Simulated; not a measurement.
`O[SiH](F)[Si](O)(O)O` + `CO[SiH2]Cl` → `CO[Si](O)(O)O` + `O[SiH](F)[SiH2]Cl`  (redistribution)

Isolated molecules relaxed with PBE0-D4/def2-TZVP; ΔE leaves out vibrations. CCSD(T)/CBS adds triple-zeta CCSD(T) − MP2 to the extrapolated MP2 energy (def2 sets, frozen cores). Functionals use def2-TZVPP. B3LYP here is the variant with VWN-RPA as its local correlation; programs differ in this. One conformer a species, not always the lowest.

```csv
level,ΔE (kJ/mol),difference from CCSD(T)/CBS
PBE-D4,-11.2,3.3
r2SCAN-D4,-16.5,-2.0
PBE0-D4,-15.0,-0.5
B3LYP-D4,-10.6,3.9
ωB97X-V,-12.1,2.4
ωB97M-V,-13.6,0.9
PBE,-11.0,3.5
B3LYP,-10.2,4.3
HF/def2-TZVPP,-15.8,-1.3
MP2/def2-TZVPP,-11.7,2.8
SCS-MP2/def2-TZVPP,-11.2,3.3
CCSD/def2-TZVPP,-15.2,-0.7
CCSD(T)/def2-TZVPP,-14.6,-0.1
SCS-MP2/def2-QZVPP,-11.2,3.3
MP2/CBS(def2),-11.6,2.9
CCSD/CBS(def2),-15.1,-0.6
CCSD(T)/CBS,-14.5,0
```

Largest T1 diagnostic among the species: 0.012.

From PBE to PBE0 (25 % exact exchange), in def2-TZVPP and without D4, ΔE moves by −3.9 kJ/mol.

CCSD(T)/CBS has its own doubt, a few kJ/mol and more with outer-core shells, so smaller differences from it don't rank the levels.

Wall-clock times of runs on species here: PBE0-D4/def2-TZVP vibrational analysis (3 runs), 95 s to 3.2 min each. They ran on 2 to 4 threads of Arm Neoverse V2 (where recorded). Some shared hosts; development build.
